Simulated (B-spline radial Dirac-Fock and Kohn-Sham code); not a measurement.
Calculated with an atomic code on a B-spline grid, using multi-electron Dirac-Fock with separately optimised hole states, Breit and Lamb-shift corrections added in first order. Free neutral atoms.

Question: Order these X-ray lines by photon energy, lowest first.
A. Ac Kβ2''
B. Cf Kβ1
C. Au Kβ2''
D. Cm Kα1
E. Am Kα1
F. Po Kβ1

Answer: C (80070.8 eV), F (89796.0 eV), A (105630.5 eV), E (106460.0 eV), D (109259.8 eV), B (129809.3 eV).
